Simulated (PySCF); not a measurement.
Screening by computed properties: pick the candidate that meets the target.

All species are isolated and taken at one optimised geometry, non-relativistic unless stated. Electronic properties by PySCF.

Dipoles, sizes and rotational constants follow the conformer. The torsions of the flexible species, by atom-mapped SMILES:
- `[N:1]#[C:2][c:3]1[n:4][s:5][c:6]([C:7]([F:8])([F:9])[F:10])[n:11]1`: S5–C6–C7–F8 -136°
- `[CH3:1][O:2][C:3](=[S:4])[CH2:5][OH:6]`: C1–O2–C3–S4 1°, O2–C3–C5–O6 17°, H–O6–C5–C3 -45°
- `[CH2:1]=[CH:2][CH2:3]/[CH:4]=[CH:5]/[F:6]`: C1–C2–C3–C4 117°, C2–C3–C4–C5 -116°

The conformers of `ClC[C@@H]1C[SiH2]O[SiH2]1` aren't listed.

Problem. Wanted: dipole moment below 2 D (PBE0/def2-SVPD) and electronic spatial extent ⟨r²⟩ about the centre of nuclear charge below 1500 bohr² (PBE0/def2-SVPD), at GFN2-xTB geometries. Which candidate meets both?
A. `C(=C\CC=C)/F`
B. `N#Cc1nsc(C(F)(F)F)n1`
C. `COC(=S)CO`
D. `N#CC=C(C#N)C#N`

Solution. A. Computed values:
```csv
species,dipole moment,electronic spatial extent ⟨r²⟩ about the centre of nuclear charge
C(=C\CC=C)/F,1.63 D,815 bohr²
COC(=S)CO,2.62 D,771 bohr²
N#CC=C(C#N)C#N,3.06 D,970 bohr²
N#Cc1nsc(C(F)(F)F)n1,3.68 D,1941 bohr²
```

Problem. Wanted: static isotropic polarisability below 90 au (PBE0/def2-SVPD) and lowest singlet excitation below 4 eV (TDDFT PBE0/def2-SVPD), at GFN2-xTB geometries. Which candidate meets both?
A. `ClC[C@@H]1C[SiH2]O[SiH2]1`
B. `C=CC/C=C/F`
C. `N#Cc1nsc(C(F)(F)F)n1`
D. `COC(=S)CO`

Solution. D. Computed values:
| species | static isotropic polarisability | lowest singlet excitation |
| --- | --- | --- |
| C=CC/C=C/F | 62.3 au | 6.34 eV |
| COC(=S)CO | 68.1 au | 3.47 eV |
| N#Cc1nsc(C(F)(F)F)n1 | 83.1 au | 4.91 eV |
| ClC[C@@H]1C[SiH2]O[SiH2]1 | 96.7 au | 7.02 eV |

Problem. Wanted: lowest triplet excitation (Tamm–Dancoff) below 3.3 eV (TDA PBE0/def2-SVPD) and smallest rotational constant below 1.46 GHz (GFN2-xTB), at GFN2-xTB geometries. Which candidate meets both?
A. `C(=C\CC=C)/F`
B. `N#CC=C(C#N)C#N`
C. `COC(=S)CO`
D. `N#Cc1nsc(C(F)(F)F)n1`

Solution. B. Computed values:
```
             species  lowest triplet excitation (Tamm–Dancoff)  smallest rotational constant
      N#CC=C(C#N)C#N                                   2.70 eV                     1.064 GHz
           COC(=S)CO                                   3.08 eV                     1.510 GHz
N#Cc1nsc(C(F)(F)F)n1                                   3.61 eV                     0.519 GHz
        C(=C\CC=C)/F                                   4.34 eV                     1.411 GHz
```

Problem. Wanted: HOMO energy above -7.8 eV (PBE0/def2-SVPD) and HOMO–LUMO gap below 5.6 eV (PBE0/def2-SVPD), at GFN2-xTB geometries. Which candidate meets both?
A. `N#Cc1nsc(C(F)(F)F)n1`
B. `ClC[C@@H]1C[SiH2]O[SiH2]1`
C. `C=CC/C=C/F`
D. `COC(=S)CO`

Solution. D. Computed values:
```
                  species  HOMO energy  HOMO–LUMO gap
     N#Cc1nsc(C(F)(F)F)n1     -9.16 eV        5.99 eV
ClC[C@@H]1C[SiH2]O[SiH2]1     -8.16 eV        8.32 eV
               C=CC/C=C/F     -7.35 eV        7.24 eV
                COC(=S)CO     -6.81 eV        5.23 eV
```

Timing: 5 timed runs behind this (TDDFT PBE0/def2-SVPD; inputs of 9 to 16 atoms) took 19 to 56 s of wall time each (median 22 s), on one thread of various Arm Neoverse and Intel Xeon processors. The hosts were shared with other jobs, which can slow a run.
